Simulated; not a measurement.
Two isomers of CH9NSiSn: A = `[CH3][SnH2][NH][SiH3]`, B = `C[NH][SnH2][SiH3]`.

Program: an electronic-structure code. Geometries: PBE0-D4/def2-TZVP. ΔE: electronic, gas phase. CCSD(T)/CBS is the MP2 limit (def2-TZVPP, def2-QZVPP) plus CCSD(T) − MP2 in def2-TZVPP, frozen cores. DFT in def2-TZVPP. B3LYP here is the variant with VWN-RPA as its local correlation; programs differ in this. Elements past krypton have def2 core potentials. For Sn outer-core shells are correlated without core-valence functions, which leaves a few kJ/mol of doubt a bond. Each species was taken in one conformer, which may not be the lowest.

Task: Which isomer does CCSD(T)/CBS put lower? Give the gap. (An estimate is asked.)

Result: the program gave: A, by 26.0 kcal/mol.

Task: Give E(B) − E(A) in kcal/mol with B3LYP-D4, PBE-D4, CCSD(T)/def2-TZVPP, MP2/def2-TZVPP, CCSD/def2-TZVPP, ωB97M-V, PBE0-D4. (An estimate is asked.)

Result: Computed: B3LYP-D4 23.5, PBE-D4 19.7, CCSD(T)/def2-TZVPP 25.7, MP2/def2-TZVPP 27.9, CCSD/def2-TZVPP 26.0, ωB97M-V 25.4, PBE0-D4 21.6. None reverses the order clearly.

Largest T1 diagnostic: 0.013.

From PBE to PBE0 (25 % exact exchange), in def2-TZVPP and without D4, E(B) − E(A) moves by +1.9 kcal/mol.

Wall-clock times of runs on species here (13 atoms): PBE-D4/def2-TZVPP single point (2 runs), 3.2 s each; B97M-V/def2-TZVPP single point, 14 s; MP2/def2-QZVPP single point (2 runs), 28 to 31 s each; CCSD(T)/def2-TZVPP single point (2 runs), 5.3 to 5.6 min each. They ran on 4 threads of Arm Neoverse V1. The hosts were shared with other jobs. The program was a development build.
